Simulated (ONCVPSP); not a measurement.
**Transferability test, ONCV potential for U**

* Element: U (Z = 92)
* Generator: ONCVPSP 4.0.1
* Type: optimised norm-conserving Vanderbilt (ONCV)
* Functional: LDA (Perdew-Wang 92)
* Relativity: scalar-relativistic
* Frozen core: [Xe] 4f14 5d10
* Valence charge: 14
* Reference configuration: 5f3 6s2 6p6 6d1 (charge +2)
* Partial waves: 6s: rc 2.00 bohr, ncon 4, nbas 7, qcut 4.6 1/bohr, 2 projectors, debl 1.3 Ha; 6p: rc 2.55 bohr, ncon 3, nbas 6, qcut 4.3 1/bohr, 1 projector; 6d: rc 3.55 bohr, ncon 4, nbas 9, qcut 3.9 1/bohr, 2 projectors, debl 3.6 Ha; 5f: rc 1.25 bohr, ncon 5, nbas 9, qcut 10.4 1/bohr, local
* Local potential: the f channel
* Core correction: Teter function, fcfact 4.25, rcfact 1

In the s channel the program set the typed energies aside and used -2.252, 0.250 Ha.

Energies are relative to the spin-unpolarised reference configuration 5f3 6s2 6p6 6d1; without spin polarisation the order of configurations can differ from experiment.

| valence configuration | charge | ΔE all-electron (eV) | error AE − PS (meV) |
| --- | --- | --- | --- |
| 5f3 6s2 6p6 6d1 7s2 | 0 | -19.264 | +9.6 |
| 5f3 6s2 6p6 6d0 | +3 | 18.357 | -9.3 |

(1) What are ΔE and the potential's error for 5f4 6s2 6p6 6d1?

(2) What are ΔE and the potential's error for 5f3 6s2 6p6 6d1 7s1?

Levels in the configuration 5f3 6s2 6p6 6d1 7s1:

| level | all-electron (eV) | pseudo (eV) |
| --- | --- | --- |
| 5f | -9.592 | -9.583 |
| 6s | -54.237 | -54.234 |
| 6p | -29.499 | -29.501 |
| 6d | -8.093 | -8.095 |
| 7s | -9.564 | -9.564 |

Note: ghosts flagged at negative energy: s at -146.0 eV, p at -115.6 eV; GHOST(+) flagged for d at 65.1 eV. A true bound ghost makes a file unfit for plane-wave use.

Answers

(1) ΔE = -11.016 eV all-electron; the error (AE − PS) is -40 meV.

(2) ΔE = -12.339 eV all-electron; the error (AE − PS) is +6.0 meV.

Run time: the ONCVPSP run behind this took 3.9 s of wall time on one thread (processor not recorded).
